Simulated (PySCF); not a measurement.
Field gradients from PBE0/pcSseg-1 densities (PySCF, non-relativistic) at GFN2-xTB geometries, isolated species, one conformer each; χzz is the principal value of largest magnitude, with Q(14N) = 0.02044 b. Where η is near 1, a small change in the tensor can flip the sign of χzz. GFN2-xTB bond lengths can be off by several hundredths of an ångström, more for odd bonds, and the gradients follow them. The basis is small and wasn't made for field gradients, so the couplings can be 20 % off.

Question: These 14N couplings (χzz in MHz, η) are listed in rising order: (-7.110, 0.32); (-6.768, 0.45); (-4.830, 0.39); (-3.976, 0.29); (-3.173, 0.38); (4.623, 0.94). Assign them to: N4 (pyrrole-type nitrogen) in `[CH2:1]=[CH:2][CH2:3][n:4]1[n:5][cH:6][cH:7][c:8]1[C:9]#[N:10]`; N9 (pyridine-type nitrogen) in `[CH3:1][c:2]1[cH:3][cH:4][cH:5][c:6]2[cH:7][n:8][n:9][n:10]12`; N6 (hydrazine nitrogen) in `[CH2:1]=[CH:2][N:3]([CH2:4][CH3:5])[NH:6][CH:7]([CH3:8])[CH3:9]`; the nitrile nitrogen of `C=C(CC)[C@@H](C#N)C(=O)[O-]`; N7 (hydrazine nitrogen) in `[CH3:1][CH:2]([CH3:3])[C@@H:4]1[CH2:5][CH2:6][N:7]([CH3:8])[NH:9]1`; the silicon-bound nitrogen of `CC1(C)CN[Si@H]1S[SiH3]`.

Answer: -7.110 MHz, η 0.32: N7 (hydrazine nitrogen) in `[CH3:1][CH:2]([CH3:3])[C@@H:4]1[CH2:5][CH2:6][N:7]([CH3:8])[NH:9]1`; -6.768 MHz, η 0.45: N6 (hydrazine nitrogen) in `[CH2:1]=[CH:2][N:3]([CH2:4][CH3:5])[NH:6][CH:7]([CH3:8])[CH3:9]`; -4.830 MHz, η 0.39: the silicon-bound nitrogen of `CC1(C)CN[Si@H]1S[SiH3]`; -3.976 MHz, η 0.29: the nitrile nitrogen of `C=C(CC)[C@@H](C#N)C(=O)[O-]`; -3.173 MHz, η 0.38: N4 (pyrrole-type nitrogen) in `[CH2:1]=[CH:2][CH2:3][n:4]1[n:5][cH:6][cH:7][c:8]1[C:9]#[N:10]`; 4.623 MHz, η 0.94: N9 (pyridine-type nitrogen) in `[CH3:1][c:2]1[cH:3][cH:4][cH:5][c:6]2[cH:7][n:8][n:9][n:10]12`.

All sites together:

```
nucleus                                                                                           site  Vzz (au)     η  χzz (MHz)
    14N   N4 (pyrrole-type nitrogen) in [CH2:1]=[CH:2][CH2:3][n:4]1[n:5][cH:6][cH:7][c:8]1[C:9]#[N:10]    -0.661  0.38     -3.173
    14N   N9 (pyridine-type nitrogen) in [CH3:1][c:2]1[cH:3][cH:4][cH:5][c:6]2[cH:7][n:8][n:9][n:10]12     0.963  0.94      4.623
    14N     N6 (hydrazine nitrogen) in [CH2:1]=[CH:2][N:3]([CH2:4][CH3:5])[NH:6][CH:7]([CH3:8])[CH3:9]    -1.409  0.45     -6.768
    14N                                            the nitrile nitrogen of C=C(CC)[C@@H](C#N)C(=O)[O-]    -0.828  0.29     -3.976
    14N  N7 (hydrazine nitrogen) in [CH3:1][CH:2]([CH3:3])[C@@H:4]1[CH2:5][CH2:6][N:7]([CH3:8])[NH:9]1    -1.481  0.32     -7.110
    14N                                           the silicon-bound nitrogen of CC1(C)CN[Si@H]1S[SiH3]    -1.006  0.39     -4.830
```

Timing: 6 timed runs behind this (PBE0/pcSseg-1 NMR shielding; inputs of 17 to 25 atoms) needed 32 s to 2.3 min of wall time each (median 47 s), on one thread of various AMD EPYC, Arm Neoverse and Intel Xeon processors (where recorded). Some hosts were shared, so the times are rough.
